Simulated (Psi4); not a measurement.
MP2, SCS-MP2 and SOS-MP2 from spin components

System: CBClFNO, singlet, geometry from GFN2-xTB. Level: MP2/def2-SVP in Psi4. Sums are taken with unrounded values, so a last digit can differ.

The Psi4 input:
```
memory 2 GB

molecule mol {
0 1
  B    -0.388353    0.598163   -0.248220
  Cl   -1.816283   -0.345096   -0.234325
  F    -0.451670    1.858466   -0.631522
  N     0.854503    0.085720    0.132838
  C     1.708393   -0.658288    0.510198
  O     2.581466   -1.312587    0.864658
}

set basis def2-svp
set reference rhf
set freeze_core true

energy('mp2')
print_variables()
```

It gave an SCF energy of -750.590998 Eh, a same-spin correlation energy of -0.236778 Eh and an opposite-spin one of -0.607320 Eh.

**Question.** Work out the MP2, SCS-MP2 (6/5 and 1/3) and SOS-MP2 (1.3 and 0) correlation and total energies.

**Answer.** MP2: -0.607320 + (-0.236778) = -0.844098 Eh, total -751.435096 Eh, as the program printed. SCS-MP2: 1.2 × (-0.607320) + (-0.236778)/3 = -0.807710 Eh, total -751.398708 Eh. SOS-MP2: 1.3 × (-0.607320) = -0.789516 Eh, total -751.380513 Eh. Opposite spins carry 72 % of the MP2 correlation; same-spin pairs are already kept apart by exchange.
